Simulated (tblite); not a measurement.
Species: C6H18N2Si.
Structure used (GFN2-xTB), in Å, numbered top down from 1:
```
atom  x, y, z in Å
C1     1.5030   -1.8066    1.2397
C2     1.2372   -0.3024    1.3285
N3     0.5637    0.2350    0.1690
N4     1.3524    0.4811   -0.9773
C5     2.1250    1.7062   -0.8847
Si6   -1.1253    0.0587   -0.1962
C7    -1.5011   -1.4674   -1.2873
C8    -1.6459    1.6274   -1.1390
C9    -2.0786   -0.0789    1.4481
H10    2.0152   -2.1531    2.1341
H11    2.1210   -2.0427    0.3755
H12    0.5605   -2.3385    1.1419
H13    0.6060   -0.0984    2.1939
H14    2.1844    0.2296    1.4701
H15    1.9635   -0.3129   -1.1643
H16    2.5920    1.8855   -1.8520
H17    1.4337    2.5178   -0.6653
H18    2.9081    1.6959   -0.1143
H19   -0.8823   -1.4544   -2.1795
H20   -1.3075   -2.4022   -0.7685
H21   -2.5376   -1.4825   -1.6095
H22   -2.6738    1.5533   -1.4787
H23   -1.5675    2.5134   -0.5171
H24   -1.0187    1.7771   -2.0106
H25   -1.8497    0.7499    2.1102
H26   -1.8491   -0.9985    1.9765
H27   -3.1487   -0.0660    1.2691
```

Calculated harmonic vibrations of the isolated species, GFN2-xTB (tblite), most abundant isotopes, no scaling. Against measured fundamentals such values can be off by several per cent, at times by over 20. One conformer, not necessarily the lowest.

Harmonic wavenumbers (cm⁻¹): 32.7, 59.5, 77.0, 96.5, 117.0, 124.4, 137.4, 144.0, 154.2, 170.4, 182.0, 198.8, 211.1, 224.4, 277.4, 323.6, 383.3, 475.3, 611.0, 697.6, 727.4, 741.2, 773.5, 788.0, 792.9, 805.7, 815.0, 850.6, 857.0, 871.5, 977.1, 995.7, 1069.8, 1087.1, 1110.6, 1136.8, 1159.6, 1212.2, 1286.1, 1324.4, 1369.6, 1372.1, 1376.1, 1382.4, 1397.1, 1405.4, 1469.2, 1482.6, 1487.1, 1487.9, 1491.2, 1492.2, 1494.9, 1496.4, 1499.1, 1500.6, 1502.5, 2877.7, 2926.0, 2986.9, 3013.6, 3022.5, 3029.4, 3032.1, 3033.7, 3043.5, 3044.1, 3044.3, 3045.7, 3047.7, 3049.1, 3050.4, 3054.4, 3063.0, 3275.3.

A = 1436, B = 1111, C = 844.0 MHz; mass 146.124 u (most abundant isotopes); point group C1, symmetry number 1.

Zero-point energy?

Half the sum of the wavenumbers: 51713 cm⁻¹ = 618.63 kJ/mol.

What is S at 298.15 K and 1 bar for an ideal gas of classical rigid rotors and harmonic oscillators?

Translation 171.02, rotation 124.92, vibration 213.84: S = 509.8 J/(mol K).

And Cp and H(298.15 K) − H(0)?

Cp = 222.87 J/(mol K), of which vibrations give 189.61 (their classical limit is 75 R = 623.6); H(298.15 K) − H(0) = 41.91 kJ/mol without the zero-point energy, 32.00 from vibrations.

Blend soft modes into free rotors: weight 1/[1 + (100 cm⁻¹/ν̃)⁴] for the oscillator and the rest for a rotor with moment μB/(μ + B), μ = h/(8π²ν), B = 10⁻⁴⁴ kg m². What vibrational entropy results?

196.97 J/(mol K) in place of 213.84, which changes −T·S at 298.15 K by +5.03 kJ/mol.

What must be added to the electronic energy to get the Gibbs energy at 298.15 K and 1 bar?

ZPE + [H(298.15 K) − H(0)] − T·S = 618.63 + 41.91 − 151.99 = 508.55 kJ/mol.

Which modes carry the vibrational entropy at 298.15 K?

32.7 cm⁻¹: 23.68; 59.5 cm⁻¹: 18.72; 77.0 cm⁻¹: 16.59; 96.5 cm⁻¹: 14.74; 117.0 cm⁻¹: 13.18; 124.4 cm⁻¹: 12.68 J/(mol K); the other 69 give 114.25 together.

How do the functions run with temperature in this model?

| T (K) | S (J/(mol K)) | Cp (J/(mol K)) | H − H(0) (kJ/mol) | G − H(0) (kJ/mol) | ln q(vib) |
| --- | --- | --- | --- | --- | --- |
| 50 | 261.3 | 76.4 | 2.48 | -10.58 | 1.00 |
| 100 | 329.9 | 122.6 | 7.57 | -25.43 | 3.36 |
| 373.15 | 564.0 | 262.1 | 60.10 | -150.37 | 15.98 |
| 500 | 649.4 | 322.6 | 97.29 | -227.41 | 21.04 |
| 750 | 798.4 | 412.6 | 189.91 | -408.88 | 30.29 |
| 1000 | 926.1 | 475.0 | 301.31 | -624.83 | 38.72 |

q(vib) and H(0) count from the zero-point level.

Hindered rotation and anharmonicity are outside this model. Other conformers, if any are populated, would add a mixing term that is left out. The structure is chiral; the term R ln 2 for an equal mix with its mirror image is left out.

Timing: the GFN2-xTB harmonic vibrations run behind this (27 atoms in its input) took 1.3 s of wall time on one thread of Intel Xeon 6975P-C. The host was shared, so the time is rough.
